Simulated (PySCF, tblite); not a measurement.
Isomers of C8H7 (doublet state). Method: GFN2-xTB as coded in tblite; computed harmonic values from a numerical Hessian at the method's own geometry, unscaled. The method is semi-empirical: single wavenumbers can be off by several per cent or more. One conformer each. Open shells enter through the occupations alone, without spin polarisation, and single modes of such species can be off by tens of per cent.

Electronic energies: B3LYP/pcH-1 single points on the GFN2-xTB geometries (PySCF, gas phase).

| SMILES | electronic energy, lowest = 0 (kJ/mol) |
| --- | --- |
| C=[C]C#CC=C1CC1 | 292.4 |
| C#CCCC#C[C]=C | 320.2 |
| C#C/[C]=C\CCC#C | 338.9 |
| C=[C]c1ccccc1 | 0.0 |
| C#C[C]1C=C[C@H]1C=C | 259.5 |

Task: How do GFN2-xTB zero-point energies change the relative energies?

Result: 
```tsv
SMILES	ZPE (kJ/mol)	of it from modes above 1550 cm⁻¹	electronic (kJ/mol)	with ZPE, lowest = 0 (kJ/mol)	lowest mode (cm⁻¹)	rings
C=[C]c1ccccc1	302.7	149.0	0.0	0.0	104	1
C#C[C]1C=C[C@H]1C=C	296.0	153.9	259.5	252.9	52	1
C=[C]C#CC=C1CC1	292.0	161.3	292.4	281.7	60	1
C#CCCC#C[C]=C	288.2	164.5	320.2	305.8	43	0
C#C/[C]=C\CCC#C	290.1	166.5	338.9	326.4	31	0
```

The zero-point energies span 14.5 kJ/mol, from `C#CCCC#C[C]=C` to `C=[C]c1ccccc1`. The order is unchanged.

Task: And how do the electronic energies of GFN2-xTB itself compare?

Result: `C=[C]c1ccccc1` 0.0; `C#C[C]1C=C[C@H]1C=C` 240.7; `C=[C]C#CC=C1CC1` 258.4; `C#CCCC#C[C]=C` 313.2; `C#C/[C]=C\CCC#C` 330.9 kJ/mol, lowest = 0. Against the energies above, taken from the same isomer `C=[C]c1ccccc1`, the largest difference is 34.0 kJ/mol.

Task: What do entropy and thermal enthalpy add at 298.15 K and 1 bar (rigid rotor, harmonic oscillator, one conformer each)?

Result: 
| SMILES | point group | symmetry number | S (J/(mol K)) | H − H(0) (kJ/mol) | ZPE + H − H(0) − TS (kJ/mol) |
| --- | --- | --- | --- | --- | --- |
| C=[C]c1ccccc1 | C2v | 2 | 347.7 | 21.45 | 220.4 |
| C#C[C]1C=C[C@H]1C=C | C1 | 1 | 380.7 | 24.56 | 207.1 |
| C=[C]C#CC=C1CC1 | Cs | 1 | 395.2 | 26.51 | 200.6 |
| C#CCCC#C[C]=C | C1 | 1 | 423.6 | 29.45 | 191.3 |
| C#C/[C]=C\CCC#C | C1 | 1 | 416.0 | 28.28 | 194.3 |

S holds R ln(2S + 1) for the spin.

Wall-clock times with 15 atoms in the input: PySCF (5 runs), 55 s to 2.7 min each. They ran on one thread of various Arm Neoverse and Intel Xeon processors. Each time covers all that its run computed. The hosts were shared with other jobs.
